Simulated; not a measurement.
Te+, 51 electrons, occupied as [Kr] 4d10 5s2 5p3.

All-electron calculation, scalar-relativistic Kohn-Sham, LDA (Slater exchange, VWN5 correlation), spin-polarised, spherical densities, point nucleus; open shells are filled with parallel spins first (spin-orbit coupling, left out, can overturn this in heavy ions). Program: a radial shooting solver on a logarithmic mesh with Libxc functionals.

Energy parts (hartree):
part                        energy
total                  -6788.55741
kinetic                 7111.04939
electron-nucleus      -16411.02966
Hartree                 2681.07394
exchange-correlation    -169.65107

Orbitals (lengths in bohr, moments of r in powers of bohr; r(90%) holds 90 % of the orbital's charge):
| orbital | occ. | eigenvalue (hartree) | <r^2> | r(90%) | <r> |
|---|---|---|---|---|---|
| 1s up | 1 | -1161.370 | 0.001050 | 0.0500 | 0.02784 |
| 1s down | 1 | -1161.366 | 0.001050 | 0.0500 | 0.02784 |
| 2s up | 1 | -178.4101 | 0.01697 | 0.185 | 0.1200 |
| 2s down | 1 | -178.4082 | 0.01697 | 0.185 | 0.1200 |
| 2p up | 3 | -160.2836 | 0.01341 | 0.171 | 0.1048 |
| 2p down | 3 | -160.2808 | 0.01341 | 0.171 | 0.1048 |
| 3s up | 1 | -35.74970 | 0.1190 | 0.474 | 0.3227 |
| 3s down | 1 | -35.74650 | 0.1190 | 0.474 | 0.3226 |
| 3p up | 3 | -29.85695 | 0.1192 | 0.481 | 0.3206 |
| 3p down | 3 | -29.85346 | 0.1192 | 0.481 | 0.3206 |
| 3d up | 5 | -20.92053 | 0.1045 | 0.467 | 0.2970 |
| 3d down | 5 | -20.91727 | 0.1045 | 0.467 | 0.2970 |
| 4s up | 1 | -6.35788 | 0.6615 | 1.11 | 0.7647 |
| 4s down | 1 | -6.35085 | 0.6609 | 1.10 | 0.7645 |
| 4p up | 3 | -4.52812 | 0.7706 | 1.21 | 0.8216 |
| 4p down | 3 | -4.52015 | 0.7686 | 1.20 | 0.8207 |
| 4d up | 5 | -1.86574 | 1.118 | 1.50 | 0.9745 |
| 4d down | 5 | -1.85173 | 1.102 | 1.48 | 0.9685 |
| 5s up | 1 | -0.89762 | 4.635 | 2.95 | 2.027 |
| 5s down | 1 | -0.82902 | 4.622 | 2.95 | 2.020 |
| 5p up | 3 | -0.53649 | 6.858 | 3.63 | 2.456 |
| 5p down | 0 | -0.46657 | 7.168 | 3.74 | 2.501 |

The highest occupied level is 5p up at -14.599 eV. For comparison, the ionisation energy in NIST's Atomic Spectra Database is 18.6 eV (measured). In exact Kohn-Sham theory the highest level is minus the ionisation energy, but local and semilocal functionals leave it too shallow, through self-interaction and a potential that decays too fast; potentials with the right tail come closer. Summed over all electrons, <r^2> = 48.98 bohr^2, which gives a Langevin (diamagnetic) susceptibility term of -38.8 x 10^-6 cm^3/mol.

Timing: the calculation behind this took 0.24 s of wall time on one thread (processor not recorded).
